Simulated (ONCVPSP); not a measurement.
# How hard is this F (Z = 9) ONCV potential?

```json
{
 "Element": "fluorine",
 "Generator": "ONCVPSP 4.0.1",
 "Type": "optimised norm-conserving Vanderbilt (ONCV)",
 "Functional": "LDA (Perdew-Wang 92)",
 "Relativity": "scalar-relativistic",
 "Frozen core": "[He]",
 "Valence charge": "7",
 "Reference configuration": "2s2 2p5",
 "Partial waves": "2s: rc 0.80 bohr, ncon 4, nbas 8, qcut 9.1 1/bohr, 2 projectors, debl 2.4 Ha; 2p: rc 1.75 bohr, ncon 4, nbas 7, qcut 6.9 1/bohr, 2 projectors, debl 1.7 Ha",
 "Local potential": "polynomial inside 0.80 bohr (lpopt 5, dvloc0 7 Ha)",
 "Core correction": "none"
}
```

Problem. For each optimised wave give the share of its norm inside rc, the residual kinetic energy above qcut (Ha) and the cutoffs (Ha) for errors of 10, 1, 0.1 and 0.01 mHa per electron.

Solution.

```
         wave  norm inside rc  residual KE  10 mHa  1 mHa  0.1 mHa  0.01 mHa
           2s           0.375      1.8e-03    30.5   49.8    240.7     286.3
s projector 2           0.095      8.6e-04    26.2   40.5     90.0     327.6
           2p           0.861      9.9e-05    16.7   20.4     24.1      48.3
p projector 2           0.118      3.5e-04    16.9   21.8     35.1      62.1
```

The occupied waves need 50 Ha and 241 Ha for 1 and 0.1 mHa. Its largest configuration-test error is +7565 meV.

Timing: the ONCVPSP run behind this took 1.8 s (wall time) on one thread (processor not recorded).
